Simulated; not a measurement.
Spin polarisation of the 5f7 shell in Cm+. Start: [Rn] 5f(up 3.5, down 3.5) 7s2; electrons of 5f are moved from spin down to spin up, other shells keep equal spins. All-electron calculation, non-relativistic Kohn-Sham, PBEsol, spin-polarised, spherical densities, point nucleus. Program: a radial shooting solver on a logarithmic mesh with Libxc functionals.

moment (Bohr magnetons)  E - E(0) (eV)  e(5f up) (eV)  e(5f down) (eV)  7s down minus up (eV)
0                                0.000        -23.205          -23.205                  0.000
1                               -0.153        -23.503          -22.889                  0.037
2                               -0.614        -23.785          -22.556                  0.075
3                               -1.382        -24.049          -22.204                  0.112
4                               -2.459        -24.297          -21.833                  0.150
5                               -3.847        -24.528          -21.442                  0.189
6                               -5.546        -24.741          -21.029                  0.228
7                               -7.559        -24.938          -20.595                  0.268

At moment 7 the spin-polarisation energy is -7.559 eV and the 5f exchange splitting 4.343 eV, that is 0.620 eV per Bohr magneton; E = -I m^2/4 would give I = 0.617 eV.

Time and hardware: 8 timed runs behind this needed 0.26 to 0.35 s of wall time each (median 0.29 s), on one thread (processor not recorded).
